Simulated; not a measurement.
The numbers below are computed, except where a source is named.
Ni XXVIII, 1 electrons, occupied as 1s1.

Code: a radial shooting solver on a logarithmic mesh with Libxc functionals. Model: scalar-relativistic Kohn-Sham, r2SCAN, spin-polarised, spherical densities, finite nucleus; open shells are filled with parallel spins first; meta-GGA in the generalised Kohn-Sham scheme; Fermi nuclear charge, rms radius 3.7757 fm.

Energy parts (hartree):
| part | energy |
|---|---|
| total | -396.19406 |
| kinetic | 404.74533 |
| electron-nucleus | -800.93322 |
| Hartree | 8.88643 |
| exchange-correlation | -8.89261 |

Orbitals (lengths in bohr, moments of r in powers of bohr):
orbital  occ.  eigenvalue (hartree)  <1/r>       <r^4>
1s up       1             -390.3157  28.60  0.00003528

The highest occupied level is 1s up at -10621.0 eV. The spin density at the nucleus is 9235 e/bohr^3 (1s 9235). Spin moment in Bohr magnetons: 1. The density falls to 0.001 e/bohr^3 at r = 0.28 bohr. Summed over all electrons, <r^2> = 0.003737 bohr^2, which gives a Langevin (diamagnetic) susceptibility term of -0.00296 x 10^-6 cm^3/mol. For comparison, the ionisation energy in NIST's Atomic Spectra Database is 10775.4 eV (theoretical). In exact Kohn-Sham theory the highest level is minus the ionisation energy, but local and semilocal functionals leave it too shallow, through self-interaction and a potential that decays too fast; potentials with the right tail come closer.

Timing: the run behind this took 0.02 s of wall time on one thread (processor not recorded).
